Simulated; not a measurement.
# Ga15P15H36 rod of 6 cages (charge 0, multiplicity 1)

Computed with PBE-D3(BJ)/def2-SVP.

```
Quantity                                       Result
--------------------------------------  -------------
HOMO                                         -4.86 eV
dipole moment                                 35.52 D
LUMO                                         -2.92 eV
HOMO–LUMO gap                                 1.94 eV
vertical ionisation energy (Delta-SCF)        6.40 eV
vertical electron affinity (Delta-SCF)        1.51 eV
total energy                            -925283.82 eV
```

Bond lengths (Å): Ga1–P2 2.386, Ga1–P3 2.334, Ga1–P4 2.489, Ga1–H31 1.575, P2–Ga5 2.484, P2–Ga7 2.326, P2–H32 1.435, P3–Ga6 2.494, P3–Ga8 2.333, P3–Ga9 2.387, P4–Ga10 2.333, P4–Ga11 2.379, P4–H33 1.435, Ga5–P12 2.340, Ga5–P19 2.380, Ga5–H34 1.577, Ga6–P12 2.399, Ga6–H35 1.582, Ga6–H36 1.582, Ga7–P13 2.326, Ga7–P14 2.451, Ga7–P20 2.363, Ga8–P13 2.386, Ga8–P15 2.488, Ga8–H37 1.575, Ga9–P16 2.517, Ga9–H38 1.579, Ga9–H39 1.579, Ga10–P14 2.381, Ga10–P15 2.333, Ga10–P21 2.421, Ga11–P16 2.354, Ga11–P22 2.469, Ga11–H40 1.572, P12–Ga17 2.340, P12–Ga23 2.454, P13–Ga17 2.484, P13–H41 1.435, P14–H42 1.431, P14–H43 1.431, P15–Ga18 2.380, P15–H44 1.435, P16–Ga18 2.354, P16–H45 1.435, Ga17–P26 2.380, Ga17–H46 1.577, Ga18–P27 2.469, Ga18–H47 1.572, P19–Ga24 2.351, P19–Ga28 2.468, P19–H48 1.434, P20–Ga24 2.494, P20–H49 1.433, P20–H50 1.433, P21–Ga25 2.411, P21–H51 1.430, P21–H52 1.430, P22–Ga25 2.389, P22–H53 1.432, P22–H54 1.431, Ga23–P29 2.418, Ga23–H55 1.584, Ga23–H56 1.584, Ga24–P26 2.351, Ga24–H57 1.575, Ga25–P27 2.389, Ga25–H58 1.569, P26–Ga30 2.468, P26–H59 1.434, P27–H60 1.432, P27–H61 1.431, Ga28–P29 2.399, Ga28–H62 1.584, Ga28–H63 1.587, P29–Ga30 2.399, P29–H64 1.435, Ga30–H65 1.584, Ga30–H66 1.587. Angles (°): P2–Ga1–P3 108.3, P2–Ga1–P4 107.0, P2–Ga1–H31 113.7, P3–Ga1–P4 104.1, P3–Ga1–H31 119.7, P4–Ga1–H31 102.7, Ga1–P2–Ga5 109.3, Ga1–P2–Ga7 112.6, Ga1–P2–H32 108.2, Ga5–P2–Ga7 108.7, Ga5–P2–H32 113.2, Ga7–P2–H32 104.8, Ga1–P3–Ga6 105.7, Ga1–P3–Ga8 117.4, Ga1–P3–Ga9 111.1, Ga6–P3–Ga8 105.6, Ga6–P3–Ga9 104.5, Ga8–P3–Ga9 111.3, Ga1–P4–Ga10 112.0, Ga1–P4–Ga11 108.3, Ga1–P4–H33 114.1, Ga10–P4–Ga11 111.0, Ga10–P4–H33 104.7, Ga11–P4–H33 106.6, P2–Ga5–P12 102.6, P2–Ga5–P19 107.7, P2–Ga5–H34 103.3, P12–Ga5–P19 109.6, P12–Ga5–H34 119.0, P19–Ga5–H34 113.2, P3–Ga6–P12 106.3, P3–Ga6–H35 102.3, P3–Ga6–H36 102.4, P12–Ga6–H35 109.8, P12–Ga6–H36 109.8, H35–Ga6–H36 124.2, P2–Ga7–P13 110.8, P2–Ga7–P14 107.8, P2–Ga7–P20 110.9, P13–Ga7–P14 107.6, P13–Ga7–P20 110.9, P14–Ga7–P20 108.8, P3–Ga8–P13 108.3, P3–Ga8–P15 104.2, P3–Ga8–H37 119.7, P13–Ga8–P15 107.0, P13–Ga8–H37 113.6, P15–Ga8–H37 102.8, P3–Ga9–P16 101.1, P3–Ga9–H38 111.5, P3–Ga9–H39 111.5, P16–Ga9–H38 101.3, P16–Ga9–H39 101.2, H38–Ga9–H39 125.8, P4–Ga10–P14 108.3, P4–Ga10–P15 109.8, P4–Ga10–P21 110.4, P14–Ga10–P15 108.3, P14–Ga10–P21 109.7, P15–Ga10–P21 110.3, P4–Ga11–P16 104.3, P4–Ga11–P22 104.5, P4–Ga11–H40 115.7, P16–Ga11–P22 107.3, P16–Ga11–H40 119.1, P22–Ga11–H40 104.8, Ga5–P12–Ga6 112.0, Ga5–P12–Ga17 115.8, Ga5–P12–Ga23 105.5, Ga6–P12–Ga17 112.0, Ga6–P12–Ga23 105.3, Ga17–P12–Ga23 105.2, Ga7–P13–Ga8 112.7, Ga7–P13–Ga17 108.6, Ga7–P13–H41 104.8, Ga8–P13–Ga17 109.3, Ga8–P13–H41 108.2, Ga17–P13–H41 113.2, Ga7–P14–Ga10 111.4, Ga7–P14–H42 114.3, Ga7–P14–H43 114.1, Ga10–P14–H42 108.6, Ga10–P14–H43 108.6, H42–P14–H43 99.0, Ga8–P15–Ga10 112.0, Ga8–P15–Ga18 108.3, Ga8–P15–H44 114.1, Ga10–P15–Ga18 111.1, Ga10–P15–H44 104.7, Ga18–P15–H44 106.7, Ga9–P16–Ga11 110.6, Ga9–P16–Ga18 110.7, Ga9–P16–H45 110.8, Ga11–P16–Ga18 116.7, Ga11–P16–H45 103.7, Ga18–P16–H45 103.7, P12–Ga17–P13 102.6, P12–Ga17–P26 109.6, P12–Ga17–H46 119.1, P13–Ga17–P26 107.8, P13–Ga17–H46 103.3, P26–Ga17–H46 113.2, P15–Ga18–P16 104.3, P15–Ga18–P27 104.5, P15–Ga18–H47 115.7, P16–Ga18–P27 107.3, P16–Ga18–H47 119.1, P27–Ga18–H47 104.8, Ga5–P19–Ga24 118.4, Ga5–P19–Ga28 109.4, Ga5–P19–H48 107.3, Ga24–P19–Ga28 107.1, Ga24–P19–H48 105.4, Ga28–P19–H48 108.8, Ga7–P20–Ga24 114.1, Ga7–P20–H49 106.3, Ga7–P20–H50 106.2, Ga24–P20–H49 115.3, Ga24–P20–H50 115.2, H49–P20–H50 98.1, Ga10–P21–Ga25 117.1, Ga10–P21–H51 111.1, Ga10–P21–H52 111.0, Ga25–P21–H51 108.7, Ga25–P21–H52 108.6, H51–P21–H52 98.8, Ga11–P22–Ga25 123.4, Ga11–P22–H53 111.7, Ga11–P22–H54 110.4, Ga25–P22–H53 105.9, Ga25–P22–H54 104.5, H53–P22–H54 97.8, P12–Ga23–P29 101.6, P12–Ga23–H55 105.8, P12–Ga23–H56 106.0, P29–Ga23–H55 109.1, P29–Ga23–H56 109.2, H55–Ga23–H56 123.0, P19–Ga24–P20 102.9, P19–Ga24–P26 105.2, P19–Ga24–H57 119.9, P20–Ga24–P26 102.7, P20–Ga24–H57 103.5, P26–Ga24–H57 119.9, P21–Ga25–P22 99.8, P21–Ga25–P27 99.7, P21–Ga25–H58 115.4, P22–Ga25–P27 100.2, P22–Ga25–H58 119.1, P27–Ga25–H58 119.1, Ga17–P26–Ga24 118.5, Ga17–P26–Ga30 109.6, Ga17–P26–H59 107.3, Ga24–P26–Ga30 106.9, Ga24–P26–H59 105.4, Ga30–P26–H59 108.8, Ga18–P27–Ga25 123.4, Ga18–P27–H60 111.7, Ga18–P27–H61 110.4, Ga25–P27–H60 105.9, Ga25–P27–H61 104.5, H60–P27–H61 97.8, P19–Ga28–P29 96.5, P19–Ga28–H62 104.9, P19–Ga28–H63 105.0, P29–Ga28–H62 112.2, P29–Ga28–H63 111.6, H62–Ga28–H63 122.6, Ga23–P29–Ga28 117.1, Ga23–P29–Ga30 117.0, Ga23–P29–H64 102.8, Ga28–P29–Ga30 113.7, Ga28–P29–H64 101.2, Ga30–P29–H64 101.2, P26–Ga30–P29 96.5, P26–Ga30–H65 105.0, P26–Ga30–H66 104.9, P29–Ga30–H65 112.2, P29–Ga30–H66 111.6, H65–Ga30–H66 122.6.
